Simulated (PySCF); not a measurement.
# Stretching MgAt

Set-up: basis Mg cc-pVDZ, At cc-pVDZ-PP with ECP60; scalar-relativistic core potentials; PySCF 2.14. Energies in eV from Mg + At in their ground configurations at the same level. State: ²Σ⁺ (doublet), unpaired electrons σ ↑.

```csv
R (Å),UHF-MP2
2.315,-1.250
2.423,-1.673
2.530,-1.904
2.611,-1.985
2.692,-2.006
2.773,-1.982
2.880,-1.898
3.015,-1.737
3.177,-1.496
3.392,-1.140
```

**Question.** Put a parabola through the three lowest points of the UHF-MP2 curve and estimate Re, k and ωe (reduced mass 21.53 u; 1 eV/Å² = 0.16022 mdyn/Å; ωe = 1302.8·√(k/μ) cm⁻¹).

**Answer.** Through R = 2.611, 2.692, 2.773 Å the second-order coefficient is 3.43 eV/Å², so Re ≈ 2.689 Å, k ≈ 1.10 mdyn/Å and ωe ≈ 294 cm⁻¹. A polynomial fit of higher order to the unrounded UHF-MP2 energies gives Re = 2.686 Å, k = 1.13 mdyn/Å, ωe = 299 cm⁻¹; anharmonicity and rounding make the difference.

The higher-order fit for each curve: UHF-MP2: Re = 2.686 Å, ωe = 299 cm⁻¹, De = 2.01 eV.

Correlated steps freeze 5 core orbitals. Correlated levels converge slowly with the basis: in double zeta they bind strong bonds too weakly, by up to about 1 eV, and carry superposition errors of some tenths. These are scalar-relativistic numbers at best; spin–orbit coupling would shift them, the dissociation energy most. The state was picked by a PBE0 search and need not be the measured ground state.
